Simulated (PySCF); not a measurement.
AlH₅O₃S, neutral, multiplicity 1. Atoms are numbered in the order given.

```xyz
10

Al     0.5759     0.1696    -0.3172
O      0.5198     1.7714     0.3147
H      1.2409     2.1053     0.8565
O      1.9095    -0.7854     0.1815
H      2.1120    -1.6396    -0.2089
O     -0.2674    -0.1272    -1.7980
H     -0.0339     0.3461    -2.6023
S     -1.5205    -0.6309     0.9650
H     -1.6536     0.6770     1.2931
H     -2.1197    -0.4692    -0.2404
```

Geometry optimised at B3LYP-D3(BJ)/def2-SVP. The structure was generated by enumeration; whether it is a known compound was not checked. One conformer was computed; it need not be the lowest.

Method: CAM-B3LYP/def2-TZVP (PySCF).

Isolated molecule, no solvent.

```yaml
total_energy: -869.56385 hartree
highest_occupied_level: -9.61 eV
lowest_empty_level: 0.93 eV
orbital_gap: 10.54 eV
dipole_moment: 1.40 D
quadrupole, principal values (traceless, Buckingham form, about the centre of nuclear charge): -4.66, -1.30, 5.95 D·Å
mean_static_polarisability: 52.5 bohr³ (7.78 Å³)
polarisability_principal_values: 49.2, 50.8, 57.6 bohr³
```
